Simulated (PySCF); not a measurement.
What settings do to a single point of Ce(COT)(OH)2

The sound run of Ce(COT)(OH)2 (singlet) uses PySCF 2.14.0, RKS BP86, Ce lcecp-2-SVP with ECP46, C def2-SVP, H def2-SVP, O def2-SVP; non-relativistic Hamiltonian with scalar-relativistic core potentials where named; density fitting; no spin-orbit coupling, grid (50, 194), threshold 1e-8 Eh and 55 cycles, at the relaxed geometry:

```xyz
21

Ce    0.0000    0.0000   -0.5604
C     0.9406    1.6084    1.3275
C    -0.4805    1.8003    1.3048
C    -1.6075    0.9335    1.4153
C    -1.7946   -0.4749    1.4355
C    -0.9406   -1.6084    1.3275
C     0.4805   -1.8003    1.3048
C     1.6075   -0.9335    1.4153
C     1.7946    0.4749    1.4355
H     1.4966    2.5528    1.2066
H    -0.7640    2.8579    1.1745
H    -2.5617    1.4804    1.3404
H    -2.8597   -0.7519    1.3728
H    -1.4966   -2.5528    1.2066
H     0.7640   -2.8579    1.1745
H     2.5617   -1.4804    1.3404
H     2.8597    0.7519    1.3728
O     1.5076   -0.0412   -2.0110
H     1.9653   -0.0627   -2.8667
O    -1.5076    0.0412   -2.0110
H    -1.9653    0.0627   -2.8667
```

There Ce1 has a Mulliken charge of 1.00 e and the dipole about the centre of mass is 2.77 D. Each run below changes one thing and starts from free metal ions and neutral atoms unless it says otherwise; with 55 cycles, smearing, a level shift and second-order steps follow where DIIS fails, and their cycles count. Energy shifts count from the sound run. On f atoms grids over 110 angular points are at least (60, 302).

| change | outcome | cycles | energy shift (eV) | largest force component (eV/Å) | charge on Ce1 (e) | dipole about the centre of mass (D) |
| --- | --- | --- | --- | --- | --- | --- |
| threshold 0.001 | converged | 8 | 0.0017 | 0.05 | 1.00 | 2.83 |
| grid (30, 86) | converged | 12 | 0.0887 | 0.23 | 0.99 | 2.78 |

(1) How does the run with this change end: start from the bare core Hamiltonian, limit 72 cycles?

Forces carry noise of the integration grid, about 0.01 to 0.03 eV/Å.

No frequency check is given that shows the relaxed geometry to be a minimum.

Results:

(1) outcome converged, cycles 28, energy shift (eV) 0.0000, largest force component (eV/Å) 0.01, charge on Ce1 (e) 1.00, dipole about the centre of mass (D) 2.77.

Run times: 5 timed runs behind this (inputs of 21 atoms) took 17 s to 3.6 min of wall time each (median 29 s), on 4 threads of Arm Neoverse V1. The hosts were shared, so the times are rough.
